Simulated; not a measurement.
Results of a calculation; reference values are marked as such.
Cf9+, configuration [Hg] 5f7 6p2.

Code: a radial shooting solver on a logarithmic mesh with Libxc functionals. Model: scalar-relativistic Kohn-Sham, PBE, spin-polarised, spherical densities, finite nucleus; open shells are filled with parallel spins first (spin-orbit coupling, left out, can overturn this in heavy ions); Fermi nuclear charge, rms radius 5.84 fm (estimated from 0.836 A^(1/3) + 0.57 fm).

Energy parts (hartree):
total: -32892.1302
kinetic: 39763.6629
electron-nucleus: -83814.4304
Hartree: 11683.9502
exchange-correlation: -525.3129

Orbitals (lengths in bohr, moments of r in powers of bohr; <r^-3> diverges for s and p1/2; r(max) is where P^2 peaks):
| orbital | occ. | eigenvalue (hartree) | <r> | <1/r> | r(max) | <r^-3> |
|---|---|---|---|---|---|---|
| 1s up | 1 | -4984.101 | 0.01240 | 138.0 | 0.007212 | - |
| 1s down | 1 | -4984.096 | 0.01240 | 138.0 | 0.007212 | - |
| 2s up | 1 | -959.3505 | 0.05199 | 32.58 | 0.04370 | - |
| 2s down | 1 | -959.3469 | 0.05199 | 32.58 | 0.04370 | - |
| 2p up | 3 | -779.2907 | 0.04935 | 26.21 | 0.03806 | 62450 |
| 2p down | 3 | -779.2858 | 0.04935 | 26.21 | 0.03806 | 62450 |
| 3s up | 1 | -250.8216 | 0.1343 | 11.93 | 0.1242 | - |
| 3s down | 1 | -250.7765 | 0.1343 | 11.94 | 0.1242 | - |
| 3p up | 3 | -201.5550 | 0.1400 | 10.16 | 0.1286 | 15530 |
| 3p down | 3 | -201.5071 | 0.1400 | 10.17 | 0.1286 | 15540 |
| 3d up | 5 | -162.8178 | 0.1278 | 9.355 | 0.1055 | 1622 |
| 3d down | 5 | -162.7796 | 0.1278 | 9.356 | 0.1055 | 1623 |
| 4s up | 1 | -69.88793 | 0.2889 | 5.231 | 0.2757 | - |
| 4s down | 1 | -69.85703 | 0.2889 | 5.229 | 0.2757 | - |
| 4p up | 3 | -53.82552 | 0.3139 | 4.522 | 0.2977 | 4226 |
| 4p down | 3 | -53.79904 | 0.3139 | 4.521 | 0.2978 | 4224 |
| 4d up | 5 | -39.07740 | 0.3246 | 4.081 | 0.3002 | 407.6 |
| 4d down | 5 | -39.04775 | 0.3245 | 4.081 | 0.3003 | 407.4 |
| 4f up | 7 | -23.98349 | 0.3154 | 3.743 | 0.2575 | 93.49 |
| 4f down | 7 | -23.93844 | 0.3153 | 3.744 | 0.2577 | 93.49 |
| 5s up | 1 | -19.79018 | 0.5891 | 2.408 | 0.5636 | - |
| 5s down | 1 | -19.65013 | 0.5873 | 2.418 | 0.5626 | - |
| 5p up | 3 | -14.67044 | 0.6651 | 2.059 | 0.6293 | 1075 |
| 5p down | 3 | -14.49450 | 0.6625 | 2.070 | 0.6277 | 1088 |
| 5d up | 5 | -9.64805 | 0.7636 | 1.740 | 0.7019 | 87.96 |
| 5d down | 5 | -9.43819 | 0.7594 | 1.752 | 0.6990 | 89.43 |
| 6s up | 1 | -6.69724 | 1.206 | 1.108 | 1.147 | - |
| 6s down | 1 | -6.43890 | 1.212 | 1.102 | 1.146 | - |
| 6p up | 2 | -5.23023 | 1.402 | 0.9340 | 1.329 | 244.9 |
| 6p down | 0 | -4.99881 | 1.421 | 0.9191 | 1.337 | 235.1 |
| 5f up | 7 | -4.94364 | 0.9849 | 1.306 | 0.8392 | 12.69 |
| 5f down | 0 | -4.69991 | 0.9834 | 1.313 | 0.8316 | 12.93 |

The highest occupied level is 5f up at -134.52 eV. The configuration is held as typed, so some empty levels lie below it. Spin moment in Bohr magnetons: 9. The spin density at the nucleus is -96.6 e/bohr^3 (1s -6.8, 2s -2.7, 3s -34.9, 4s 36.5, 5s -124.6, 6s 35.9). Summed over all electrons, <r^2> = 29.83 bohr^2, which gives a Langevin (diamagnetic) susceptibility term of -23.6 x 10^-6 cm^3/mol. The density falls to 0.001 e/bohr^3 at r = 2.67 bohr. For comparison, the ionisation energy in NIST's Atomic Spectra Database is 152 eV (theoretical). In exact Kohn-Sham theory the highest level is minus the ionisation energy, but local and semilocal functionals leave it too shallow, through self-interaction and a potential that decays too fast; potentials with the right tail come closer. The electron density at the nucleus is 1.149e+07 e/bohr^3 (large components only).

Run time: the calculation behind this took 0.32 s (wall time) on one thread (processor not recorded).
